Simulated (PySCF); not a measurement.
**Indirect couplings**

Bonds (- single, = double, # triple, : aromatic): Se1-C2 1.923 Å, C2-C3 1.501 Å, C3-C4 1.497 Å, C4-C2 1.499 Å. Se1 carries H5; C2 carries H6; C3 carries H7, H8; C4 carries H9, H10. H8, H9 are cis to Se1 on the ring; H7, H10 are trans to Se1 on the ring.

Indirect spin–spin couplings were computed at B3LYP/pcJ-1 (pcSseg-1 on Se) (without the spin–dipole term) (PySCF 2.14.0 with density-fitted response routines) on a PBE0-D3(BJ)/def2-SVP structure, for the isolated molecule, without vibrational or relativistic corrections. Couplings are averaged over pairs made equivalent by symmetry, fast rotation or ring inversion, so a value needn't be that of the named pair in this geometry, while other rotamers aren't included; one pair stands for each set, and the list holds those of at least 1.5 Hz over up to four bonds.

Isotopes: ¹³C, ¹H.

| pair | bonds | J (Hz) |
| --- | --- | --- |
| C2, C3 | 1 | 13.8 |
| C2, H6 | 1 | 187.4 |
| C3, C4 | 1 | 17.4 |
| C3, H7 | 1 | ? |
| C3, H8 | 1 | 172.8 |
| C2, H8 | 2 | -3.4 |
| C3, H9 | 2 | ? |
| C3, H10 | 2 | -1.7 |
| H7, H8 | 2 | ? |
| C3, H5 | 3 | 5.7 |
| H6, H7 | 3 | ? |
| H6, H8 | 3 | ? |
| H7, H9 | 3 | 7.1 |
| H7, H10 | 3 | 10.5 |
| H8, H9 | 3 | 11.2 |

Task: Estimate the withheld couplings, with signs.

Result: 
- ¹J(C3,H7) = 169.7 Hz (bond length 1.093 Å, sp3 carbon)
- ²J(C3,H9) = -2.0 Hz (angle at C4 118°)
- ²J(H7,H8) = -5.3 Hz (angle at C3 114°)
- ³J(H6,H7) = 9.1 Hz (dihedral angle 2°)
- ³J(H6,H8) = 5.5 Hz (dihedral angle 145°)

Relativistic effects of the heavier atoms present are left out.

Timing: the PySCF run behind this (10 atoms in its input) took 15 s on one thread (processor not recorded).
